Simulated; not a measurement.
Values are calculated unless marked as measured or tabulated.
All-electron atom: Bh in [Rn] 5f12 6d6 7s1 7p2 (not the ground configuration). Level of theory: scalar-relativistic Kohn-Sham, SCAN, spin-polarised, spherical densities, finite nucleus; open shells are filled with parallel spins first (spin-orbit coupling, left out, can overturn this in heavy ions); meta-GGA in the generalised Kohn-Sham scheme; Fermi nuclear charge, rms radius 5.97 fm (estimated from 0.836 A^(1/3) + 0.57 fm) (a radial shooting solver on a logarithmic mesh with Libxc functionals).

Radial electron density D(r) = 4 pi r^2 rho(r):

| r (bohr) | D(r) (e/bohr) | spin D(r) |
|---|---|---|
| 0.002013 | 99.66 | 0.00315 |
| 0.002381 | 113.5 | 0.00345 |
| 0.002794 | 126.6 | 0.00367 |
| 0.003279 | 139.0 | 0.00380 |
| 0.003879 | 150.4 | 0.00378 |
| 0.004552 | 158.7 | 0.00359 |
| 0.005342 | 163.6 | 0.00323 |
| 0.006268 | 164.6 | 0.00271 |
| 0.007415 | 161.3 | 0.00211 |
| 0.008702 | 154.9 | 0.00166 |
| 0.01021 | 147.3 | 0.00163 |
| 0.01198 | 141.3 | 0.00227 |
| 0.01418 | 140.4 | 0.00420 |
| 0.01664 | 147.7 | 0.00753 |
| 0.01952 | 163.6 | 0.0125 |
| 0.02291 | 185.6 | 0.0193 |
| 0.0271 | 208.0 | 0.0286 |
| 0.0318 | 220.2 | 0.0406 |
| 0.03732 | 217.5 | 0.0582 |
| 0.04415 | 200.3 | 0.0872 |
| 0.05181 | 181.5 | 0.128 |
| 0.0608 | 174.8 | 0.182 |
| 0.07135 | 187.1 | 0.242 |
| 0.0844 | 209.9 | 0.304 |
| 0.09904 | 218.4 | 0.376 |
| 0.1162 | 199.9 | 0.502 |
| 0.1364 | 166.1 | 0.732 |
| 0.1613 | 145.4 | 1.05 |
| 0.1893 | 153.1 | 1.23 |
| 0.2222 | 167.4 | 1.06 |
| 0.2628 | 155.7 | 0.498 |
| 0.3084 | 117.1 | 0.0288 |
| 0.362 | 79.95 | 0.227 |
| 0.4248 | 64.92 | 1.22 |
| 0.5025 | 65.37 | 2.57 |
| 0.5897 | 62.76 | 3.32 |
| 0.692 | 51.19 | 3.28 |
| 0.812 | 37.60 | 2.86 |
| 0.9606 | 27.17 | 2.64 |
| 1.127 | 20.43 | 2.78 |
| 1.323 | 14.98 | 3.03 |
| 1.552 | 10.31 | 3.13 |
| 1.836 | 6.603 | 2.96 |
| 2.155 | 4.274 | 2.59 |
| 2.529 | 2.811 | 2.08 |
| 2.992 | 1.824 | 1.53 |
| 3.511 | 1.183 | 1.07 |
| 4.12 | 0.7320 | 0.691 |
| 4.835 | 0.4186 | 0.406 |
| 5.719 | 0.2040 | 0.201 |
| 6.711 | 0.08525 | 0.0847 |
| 7.876 | 0.02856 | 0.0285 |
| 9.242 | 0.007448 | 0.00744 |
| 10.93 | 0.001338 | 0.00134 |
| 12.83 | 0.0001885 | 0.000189 |

D(r) has 5 maxima, at r = 0.00602, 0.0336, 0.0967, 0.229, 0.523 bohr, and minima at 0.0133, 0.0594, 0.165, 0.449 bohr, inside which lie 1.78, 10.58, 30.19, 63.16 electrons.

Cost: the calculation behind this took 0.42 s on one thread (processor not recorded).
